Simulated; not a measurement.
`[SiH3]C[Se][SiH3]` + `CC(N)O` → `CC(O)N[SiH3]` + `C[Se][SiH3]`  (ligand exchange at the Si–C bond)

Computed with an electronic-structure code on PBE0-D4/def2-TZVP structures; ΔE is electronic, products minus reactants. CBS: MP2 limit from def2 TZ/QZ plus the TZ coupled-cluster correction, frozen cores. Functionals use def2-TZVPP. B3LYP here is the variant with VWN-RPA as its local correlation; programs differ in this. For Se outer-core shells are correlated without core-valence functions, which leaves a few kJ/mol of doubt a bond. Scalar relativity is left out up to krypton. One conformer a species, not always the lowest.

```
             level  ΔE (kJ/mol)  difference from CCSD(T)/CBS
           ωB97M-V        -48.8                         -1.8
               PBE        -44.0                          3.0
            r2SCAN        -49.5                         -2.5
             B3LYP        -53.7                         -6.7
SCS-MP2/def2-TZVPP        -51.8                         -4.8
   CCSD/def2-TZVPP        -50.3                         -3.3
    MP2/def2-QZVPP        -48.8                         -1.8
      HF/CBS(def2)        -63.1                        -16.1
     MP2/CBS(def2)        -48.0                         -1.0
    CCSD/CBS(def2)        -49.1                         -2.1
       CCSD(T)/CBS        -47.0                            0
```

Largest T1 diagnostic among the species: 0.011.

The D4 term adds +3.3 kJ/mol with B3LYP and +1.7 kJ/mol with PBE0; it sums over pairs of atoms, weighted by their polarisabilities, and B3LYP, whose exchange is more repulsive, gets the larger term. In def2-TZVPP, CCSD(T) changes the Hartree–Fock value by +13.9 kJ/mol (the triples alone add +2.0 kJ/mol) and MP2 changes it by +13.0 kJ/mol.

CCSD(T)/CBS has its own doubt, a few kJ/mol and more with outer-core shells, so smaller differences from it don't rank the levels.

Wall times of runs on species here (9 to 14 atoms): PBE0-D4/def2-TZVPP single point (4 runs), 3 to 7 s each on 2 to 4 threads; B97M-V/def2-TZVPP single point (2 runs), 12 to 22 s each on 2 threads; MP2/def2-QZVPP single point (4 runs), 27 to 42 s each on 2 to 4 threads; CCSD(T)/def2-TZVPP single point (4 runs), 2.2 to 4.7 min each on 2 to 4 threads. They ran on various AMD EPYC and Arm Neoverse processors (where recorded). Some hosts were shared with other jobs. The program was a development build.
